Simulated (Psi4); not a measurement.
H$_{5}$BeNSi, singlet, at a GFN2-xTB geometry (such geometries of metal compounds can be far from the true shape).

Here is a job for Psi4.
```
memory 2 GB

molecule {
0 1
Be    0.58313721    0.06897768   -0.53921615
N     1.71091087    0.22697139   -1.53208210
H     2.34654278   -0.48564387   -1.85487439
H     1.99282811    1.06902751   -2.00907504
Si   -1.00992486   -0.13357268    0.90492953
H    -1.91476569   -1.28794588    0.76880420
H    -1.97875203    0.97331861    0.98912511
H    -0.61582994   -0.26344940    2.31844588
}

set {
  basis def2-svpd
}

energy('pbe')
print_variables()
```

What does this run give for the nuclear repulsion energy, number of basis functions, total energy?


| Item | Result |
|---|---|
| nuclear repulsion energy | 71.4870 Eh |
| number of basis functions | 96 |
| total energy | -361.6170 Eh |

Roughly what does it cost on one core?

very roughly 11 core-seconds.
